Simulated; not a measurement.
`BCC(B)O` + `CC(C)C` → `BC(C)C` + `BC(O)CC`  (formal exchange of groups at a B–C bond)

Isolated molecules relaxed with PBE0-D4/def2-TZVP; ΔE leaves out vibrations. CCSD(T)/CBS adds triple-zeta CCSD(T) − MP2 to the extrapolated MP2 energy (def2 sets, frozen cores). Functionals use def2-TZVPP. One conformer a species, not always the lowest. Close contacts that the SMILES don't draw, and that count in the energies: O···B 1.67 Å in `BC(O)CC`.

```
 level  ΔE (kJ/mol)
B2PLYP         -1.0
  PBE0         -6.0
```

**Question.** What does CCSD(T)/CBS give? (An estimate is asked.)

**Answer.** The program gave: 0.0 kJ/mol. The listed levels differ from it by -1.0, -6.0 kJ/mol.

Largest T1 diagnostic among the species: 0.011.

From PBE to PBE0 (25 % exact exchange), in def2-TZVPP and without D4, ΔE moves by +5.5 kJ/mol. In def2-TZVPP, CCSD(T) changes the Hartree–Fock value by −25.6 kJ/mol (the triples alone add −4.2 kJ/mol) and MP2 changes it by −28.0 kJ/mol.

CCSD(T)/CBS has its own doubt, a few kJ/mol and more with outer-core shells, so smaller differences from it don't rank the levels.

Wall-clock times of runs on species here (13 to 14 atoms): PBE0-D4/def2-TZVPP single point (4 runs), 1.4 to 6 s each; PBE0-D4/def2-TZVP vibrational analysis (2 runs), 83 s to 5.3 min each. They ran on 2 to 4 threads of various Arm Neoverse and Intel Xeon processors (where recorded). Some hosts were shared, and the program was a development build.
